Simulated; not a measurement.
Reactions of CH6SSeSi, SMILES `SC[SiH2][SeH]`.

Gas-phase electronic energies from the program, PBE0-D4/def2-TZVP geometries. CCSD(T)/CBS is the MP2 limit (def2-TZVPP, def2-QZVPP) plus CCSD(T) − MP2 in def2-TZVPP, frozen cores. This one scheme is used for every species. DFT in def2-TZVPP. B3LYP here is the variant with VWN-RPA as its local correlation; programs differ in this. For Ga, Ge, Se outer-core shells are correlated without core-valence functions, which leaves a few kJ/mol of doubt a bond. Scalar relativity is left out up to krypton. One conformer a species, not always the lowest.

```
                                                                      reaction  CCSD(T)/CBS(def2) (eV)
                              `SC[SiH2][SeH]` + CH₃OH → `OC[SeH]` + `[SiH3]CS`                       ?
                  `SC[SiH2][SeH]` + `F[SiH2]F` → `F[SiH](F)[SeH]` + `[SiH3]CS`                    0.00
        `SC[SiH2][SeH]` + `[CH3][GaH][F]` → `[CH3][Ga]([F])[SeH]` + `[SiH3]CS`                   -0.52
`SC[SiH2][SeH]` + `C[O][GeH]([F])[F]` → `C[O][Ge]([F])([F])[SeH]` + `[SiH3]CS`                    0.08
                                `SC[SiH2][SeH]` + H–F → `F[SiH2][SeH]` + CH₃SH                   -1.41
     `SC[SiH2][SeH]` + `C[O][GeH2][Cl]` → `CO[SiH2][SeH]` + `S[CH2][GeH2][Cl]`                       ?
                     `SC[SiH2][SeH]` + `N[SiH3]` → `N[SiH2][SeH]` + `[SiH3]CS`                   -0.12
                   `SC[SiH2][SeH]` + `N=C(O)CS` → `N=C(O)[SiH2][SeH]` + `SCCS`                    0.35
             `SC[SiH2][SeH]` + `O=CO[SiH3]` → `O=C([SeH])O[SiH3]` + `[SiH3]CS`                    0.91
                `SC[SiH2][SeH]` + `[SH][GeH3]` → `SC[S][GeH3]` + `[SiH3][SeH]`                       ?
```

Question: Fill in the missing values. (Best estimate.)

Answer: Computed: `SC[SiH2][SeH]` + CH₃OH → `OC[SeH]` + `[SiH3]CS`: +1.03 eV; `SC[SiH2][SeH]` + `C[O][GeH2][Cl]` → `CO[SiH2][SeH]` + `S[CH2][GeH2][Cl]`: -0.67 eV; `SC[SiH2][SeH]` + `[SH][GeH3]` → `SC[S][GeH3]` + `[SiH3][SeH]`: +0.51 eV.

Largest T1 diagnostic: 0.016, for `O=CO[SiH3]`.

Wall-clock times of runs on species here (2 to 10 atoms): PBE0-D4/def2-TZVPP single point (26 runs), 0.15 to 5.5 s each on 2 to 4 threads, plus one NVIDIA H100 GPU for one of the runs; PBE0-D4/def2-TZVP vibrational analysis (20 runs), 1.2 s to 3.4 min each on 2 to 4 threads, plus one NVIDIA H100 GPU for one of the runs. They ran on various AMD EPYC, Arm Neoverse and Intel Xeon processors (where recorded). Some hosts and some GPUs were shared with other jobs. The program was a development build.
